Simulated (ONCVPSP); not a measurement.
**Scattering properties, ONCV potential for berkelium**

berkelium, optimised norm-conserving Vanderbilt (ONCV), made with ONCVPSP 4.0.1 (revPBE, non-relativistic). Core [Xe] 4f14 5d10, reference 5f9 6s2 6p6 6d1 7s1. Waves: 6s+7s: rc 2.75 bohr, ncon 4, nbas 8, qcut 4.1 1/bohr, 2 projectors; 6p: rc 1.95 bohr, ncon 4, nbas 7, qcut 3.9 1/bohr, 2 projectors, debl 2.9 Ha; 6d: rc 3.35 bohr, ncon 4, nbas 8, qcut 4.8 1/bohr, 2 projectors, debl 1.7 Ha; 5f: rc 1.25 bohr, ncon 3, nbas 8, qcut 14.8 1/bohr, 2 projectors, debl 3.3 Ha. Local part: polynomial inside 0.95 bohr (lpopt 5, dvloc0 6 Ha). Core correction: Teter function, fcfact 5.75, rcfact 1.6.

The phase is arctan(r·R′/R) of the radial function R(r), unwrapped; energies in Ha, scanned from -3 to 5 Ha. A pole is an energy at which the radial function vanishes at the test radius. The pseudo phase is shifted by a multiple of π to meet the all-electron one at the reference energy, and phase errors are pseudo minus all-electron; the curves can meet again beyond the range given. Levels narrower than the energy grid can be missing from the lists of poles. Where the grid stepped over a known ghost or core level, its pole and its step of π were put in at the level’s energy.

Question: For each channel, where are the poles, and over which energies does the pseudopotential scatter like the atom?

Answer:

| channel | radius (bohr) | reference energy (Ha) | poles, all-electron | poles, pseudo | unbroken range about the reference energy with phases within 0.05 rad | phase error 1 Ha above the reference energy (rad) |
| --- | --- | --- | --- | --- | --- | --- |
| s | 2.79 | -0.10 | -1.21, 2.21 | -1.21, 1.89, 2.99 | below 1.9 | -0.007 |
| p | 1.97 | -0.75 | 0.64 | -2.59, 0.64 | above -2.5 | +0.000 |
| d | 3.40 | -0.05 | 0.22, 2.33 | 0.22, 2.34 | below 3.6 | -0.008 |
| f | 1.27 | -0.35 | 1.58 | 1.58 | the whole range | -0.000 |

Note: ghosts flagged at negative energy: s at -326.7 eV, p at -70.6 eV; GHOST(+) flagged for d at 48.2 eV, s at 59.5 eV. A true bound ghost makes a file unfit for plane-wave use.

Phases in the d channel:

```tsv
E (Ha)	all-electron	pseudo
-2.98	1.433	1.433
-2.76	1.427	1.427
-2.54	1.419	1.419
-2.32	1.411	1.411
-2.10	1.401	1.401
-1.88	1.389	1.389
-1.66	1.375	1.375
-1.44	1.356	1.356
-1.22	1.331	1.331
-1.00	1.296	1.296
-0.78	1.239	1.239
-0.56	1.131	1.131
-0.34	0.816	0.816
-0.12	-0.648	-0.648
0.10	-1.432	-1.432
0.32	-1.647	-1.648
0.54	-1.813	-1.813
0.76	-2.103	-2.105
0.98	-3.125	-3.133
1.20	-4.173	-4.175
1.42	-4.449	-4.450
1.64	-4.562	-4.562
1.86	-4.626	-4.626
2.08	-4.671	-4.671
2.30	-4.708	-4.707
2.52	-4.741	-4.740
2.74	-4.777	-4.775
2.96	-4.820	-4.817
3.18	-4.885	-4.879
3.40	-5.012	-4.998
3.62	-5.426	-5.371
3.84	-6.959	-6.878
4.06	-7.512	-7.499
4.28	-7.658	-7.654
4.50	-7.725	-7.724
4.72	-7.765	-7.765
4.94	-7.793	-7.794
```

Time and hardware: the ONCVPSP run behind this took 7.6 s of wall time on one thread (processor not recorded).
